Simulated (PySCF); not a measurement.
## (EtZn-mu-NH2)2: computed shieldings and shifts

(EtZn-mu-NH2)2, C4H14N2Zn2, point group C1.

Geometry:
```tsv
atom	x (Å)	y (Å)	z (Å)
Zn1	-1.208	0.708	-0.435
C2	-2.718	1.360	-1.530
C3	-3.955	0.465	-1.475
N4	0.634	1.306	0.158
Zn5	1.111	-0.584	0.764
C6	2.805	-1.486	1.233
C7	4.053	-0.627	1.039
N8	-0.856	-1.028	0.576
H9	-2.377	1.468	-2.577
H10	-2.976	2.386	-1.210
H11	-3.735	-0.565	-1.805
H12	-4.358	0.382	-0.451
H13	-4.783	0.830	-2.110
H14	0.599	1.970	0.936
H15	1.243	1.758	-0.525
H16	2.890	-2.418	0.645
H17	2.738	-1.821	2.285
H18	4.987	-1.154	1.311
H19	4.171	-0.300	-0.008
H20	4.019	0.291	1.650
H21	-1.097	-1.901	0.104
H22	-1.352	-1.085	1.468
```

GIAO calculations in PySCF on the PBE0-D3(BJ)/def2-SVP structure: isolated species, non-relativistic, equivalent atoms averaged; basis pcSseg-1 (pcSseg-2 on Zn).

Problem. Give the isotropic shieldings (ppm) with B3LYP, PBE, PBE0.

Solution. 
```json
{"atoms": "Zn1/Zn5", "environment": "Zn bonded to C, 2 N", "B3LYP": "1432", "PBE": "1362", "PBE0": "1458"}
{"atoms": "N4/N8", "environment": "nitrogen bonded to 2 Zn, 2 H", "B3LYP": "244.8", "PBE": "239.9", "PBE0": "251.2"}
{"atoms": "C3/C7", "environment": "carbon bonded to C, 3 H", "B3LYP": "162.8", "PBE": "163.8", "PBE0": "169.1"}
{"atoms": "C2/C6", "environment": "carbon bonded to C, Zn, 2 H", "B3LYP": "176.3", "PBE": "174.5", "PBE0": "183.7"}
{"atoms": "H11/H12/H13/H18/H19/H20", "environment": "hydrogen on a carbon bonded to C", "B3LYP": "30.09", "PBE": "29.89", "PBE0": "30.02"}
{"atoms": "H9/H10/H16/H17", "environment": "hydrogen on a carbon bonded to C, Zn", "B3LYP": "30.97", "PBE": "30.60", "PBE0": "30.94"}
{"atoms": "H14/H15/H21/H22", "environment": "hydrogen on a nitrogen bonded to 2 Zn", "B3LYP": "31.65", "PBE": "31.28", "PBE0": "31.55"}
{"atoms": "HOMO–LUMO gap (eV)", "environment": "–", "B3LYP": "5.65", "PBE": "4.17", "PBE0": "6.18"}
```

Problem. And the chemical shifts, against references computed in the same way?

Solution. 
| atoms | nucleus, reference | B3LYP | PBE | PBE0 |
| --- | --- | --- | --- | --- |
| N4/N8 | $^{15}$N, NH3 | 18.7 | 25.1 | 14.5 |
| C3/C7 | $^{13}$C, TMS | 16.5 | 16.3 | 15.3 |
| C2/C6 | $^{13}$C, TMS | 3.0 | 5.5 | 0.7 |
| H11/H12/H13/H18/H19/H20 | $^{1}$H, TMS | 1.30 | 1.31 | 1.25 |
| H9/H10/H16/H17 | $^{1}$H, TMS | 0.42 | 0.60 | 0.33 |
| H14/H15/H21/H22 | $^{1}$H, TMS | -0.26 | -0.08 | -0.28 |

Problem. Which part of the shielding of Zn1/Zn5 depends on the functional?

Solution. Diamagnetic: B3LYP 2527, PBE 2528, PBE0 2528 ppm; paramagnetic: B3LYP -1095, PBE -1166, PBE0 -1070 ppm. The diamagnetic part, set mainly by inner electrons, hardly moves; the paramagnetic part goes with low-lying magnetically allowed excitations and carries the spread.

Problem. What couplings does PBE/pcJ-1 (pcSseg-1 on Zn) (spin–dipole term only in couplings to heteroatoms) give?

Solution. $^{1}J$(C3,H11) = 118.5, $^{1}J$(C2,H9) = 117.1, $^{1}J$(N4,H14) = -57.1, $^{1}J$(C2,C3) = 29.2, $^{2}J$(H9,H10) = -13.5, $^{2}J$(N4,N8) = 12.8, $^{2}J$(H11,H12) = -12.3, $^{2}J$(H14,H15) = -10.7, $^{2}J$(C2,N4) = -3.7, $^{2}J$(C3,H9) = -3.3, $^{2}J$(C2,H11) = -2.5, $^{3}J$(H9,H11) = 8.6, $^{3}J$(N4,H21) = -2.4 Hz (averaged over equivalent pairs; isotopes $^{13}$C, $^{1}$H, $^{15}$N).

Experimental scales use liquid or dissolved standards, which lie at an offset from isolated NH3 (liquid NH3: subtract about 20 ppm).

Wall-clock times with 22 atoms in the input: B3LYP/pcSseg-1 Zn:pcSseg-2 NMR shielding, 32 s; PBE/pcSseg-1 Zn:pcSseg-2 NMR shielding, 39 s; PBE/pcJ-1 Zn:pcSseg-1 indirect spin-spin coupling, 44 s; PBE0/pcSseg-1 Zn:pcSseg-2 NMR shielding, 46 s. They ran on 2 threads of AMD EPYC 9R45. Each time covers all that its run computed. The hosts were shared, so the times are rough.
